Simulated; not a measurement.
Values are calculated unless marked as measured or tabulated.
All-electron atom: Al3+ in [Ne]. Level of theory: scalar-relativistic Kohn-Sham, TASK exchange with Perdew-Wang LDA correlation, spin-polarised, spherical densities, finite nucleus; meta-GGA in the generalised Kohn-Sham scheme; Fermi nuclear charge, rms radius 3.061 fm (a radial shooting solver on a logarithmic mesh with Libxc functionals).

X-ray form factor f0, the Fourier transform of the density (f0(0) = 10):

| sin(theta)/lambda (1/angstrom) | f0 (electrons) |
|---|---|
| 0.05 | 9.933 |
| 0.1 | 9.738 |
| 0.15 | 9.425 |
| 0.2 | 9.013 |
| 0.25 | 8.523 |
| 0.3 | 7.979 |
| 0.4 | 6.820 |
| 0.5 | 5.692 |
| 0.6 | 4.692 |
| 0.8 | 3.209 |
| 1 | 2.331 |
| 1.25 | 1.764 |
| 1.5 | 1.484 |
| 2 | 1.192 |

Cost: the calculation behind this took 0.56 s of wall time on one thread (processor not recorded).
